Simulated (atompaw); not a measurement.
**neptunium: PAW (atompaw) pseudisation with PBE, scalar-relativistic reference atom.**

```json
{
 "Element": "neptunium",
 "Generator": "atompaw 4.2.0.5",
 "Type": "PAW",
 "Functional": "PBE",
 "Relativity": "scalar-relativistic",
 "Frozen core": "[Xe] 4f14 5d10",
 "Valence charge": "15",
 "Reference configuration": "5f4 6s2 6p6 6d1 7s2 7p0",
 "Partial waves": "6s (bound): rc 2.35 bohr; 7s (bound): rc 3.00 bohr; 6p (bound): rc 3.00 bohr; 7p (bound, empty): rc 3.00 bohr; 6d (bound): rc 3.00 bohr; 6d channel at 0.2 Ry: rc 3.00 bohr; 5f (bound): rc 3.00 bohr; 5f channel at 0.5 Ry: rc 3.00 bohr",
 "Local potential": "vpsmatchnc scheme with l = 4 at -0.5 Ry, radius 2.05 bohr",
 "Core correction": "smooth core density matched at 2.30 bohr",
 "Augmentation charge": "besselshape compensation charge, radius 2.85 bohr; PAW radius 3.00 bohr; waves and projectors: custom rrkj vanderbiltortho"
}
```

All-electron outer shells of the reference configuration (PBE, scalar-relativistic, ld1.x):

| shell | level (eV) | outermost node (bohr) | outermost maximum (bohr) |
| --- | --- | --- | --- |
| 5p | -217.36 | 0.40 | 0.69 |
| 5d | -104.66 | 0.42 | 0.78 |
| 6s | -49.96 | 0.76 | 1.32 |
| 6p | -23.99 | 0.87 | 1.58 |
| 7s | -4.30 | 1.71 | 3.42 |
| 5f | -4.27 | 0.43 | 1.02 |
| 6d | -2.26 | 1.05 | 2.35 |
| 7p | -1.14 | 2.17 | 4.92 |

(1) Does the generator finish with these settings?

## Answers

(1) No. atompaw 4.2.0.5 stopped with "atompaw: The overlap operator has at least one negative eigenvalue!": the overlap operator built from these waves and projectors is not positive definite.

Run time: the atompaw run behind this lasted 24 s of wall time on one thread (processor not recorded).
